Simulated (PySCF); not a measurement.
BrClFGa, singlet, geometry from GFN2-xTB (such geometries of metal compounds can be far from the true shape).

PySCF was given this input:
```python
from pyscf import gto, scf, dft, solvent

mol = gto.Mole()
mol.atom = '''
    Ga   -0.498102    0.132823   -0.264443
    F    -1.908661   -0.912078   -0.382734
    Cl   -0.529611    2.023722   -1.116521
    Br    1.189214   -0.866059    0.874949
'''
mol.basis = '6-31g'
mol.charge = 0
mol.spin = 0
mol.verbose = 4
mol.build()

mf = dft.RKS(mol)
mf.xc = 'pbe0'
mf = mf.ddCOSMO()
mf.with_solvent.eps = 1.8819
mf.kernel()
```

**Question.** What does this run give for the total energy, Mulliken (on the basis functions themselves) charges in atom order, number of basis functions, nuclear repulsion energy, dipole moment?

**Answer.** 
```json
{
  "total_energy": "-5057.633217 Ha",
  "Mulliken (on the basis functions themselves) charges in atom order": "Ga1 0.75, F2 -0.45, Cl3 -0.18, Br4 -0.12",
  "number_of_basis_functions": "76",
  "nuclear_repulsion_energy": "626.3068 Eh",
  "dipole_moment": "1.15 D"
}
```
